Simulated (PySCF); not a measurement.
CCl2F, charge +1, singlet, geometry from GFN2-xTB (a state made from the parent by changing its charge). Base run: R2SCAN/6-31G* run with PySCF.

The PySCF input:
```python
from pyscf import gto, scf, dft

mol = gto.Mole()
mol.atom = '''
    F    -0.04346639    1.56731242   -0.01240176
    C    -0.00758804    0.27360984   -0.00216501
    Cl    1.47322308   -0.42239037    0.03775658
    Cl   -1.44753333   -0.50393144   -0.03042682
'''
mol.basis = '6-31g*'
mol.charge = 1
mol.verbose = 5
mol.build()

mf = dft.RKS(mol)
mf.xc = 'r2scan'
mf.kernel()
```

The base run was repeated with changes; each row names its change, and settings that it needs were set with it.

| change | ΔE vs base (mEh) | fitting functions |
|---|---|---|
| base | 0.000 | - |
| auxbasis = def2-universal-jfit | -0.107 | 200 |
| auxbasis = cc-pvtz-ri | ? | ? |
| auxbasis = even-tempered beta=3.0 | ? | ? |
| auxbasis = cc-pvqz-jkfit | -0.025 | 508 |
| auxbasis = cc-pvtz-jkfit | -0.049 | 400 |
| auxbasis = def2-tzvp-ri | ? | ? |
| auxbasis = even-tempered beta=2.0 | -0.048 | 593 |
| auxbasis = default (with mf = mf.density_fit()) | -0.098 | 364 |
| auxbasis = cc-pvdz-jkfit | -0.098 | 364 |

**Question.** Fill in the missing entries.

**Answer.** 
- auxbasis = cc-pvtz-ri, ΔE vs base (mEh): -28.579
- auxbasis = cc-pvtz-ri, fitting functions: 406
- auxbasis = even-tempered beta=3.0, ΔE vs base (mEh): -3.567
- auxbasis = even-tempered beta=3.0, fitting functions: 397
- auxbasis = def2-tzvp-ri, ΔE vs base (mEh): -58.892
- auxbasis = def2-tzvp-ri, fitting functions: 378

A fitting set is made for a task (jfit for Coulomb, jkfit for Coulomb and exchange, ri for correlation) and for a family of orbital bases.
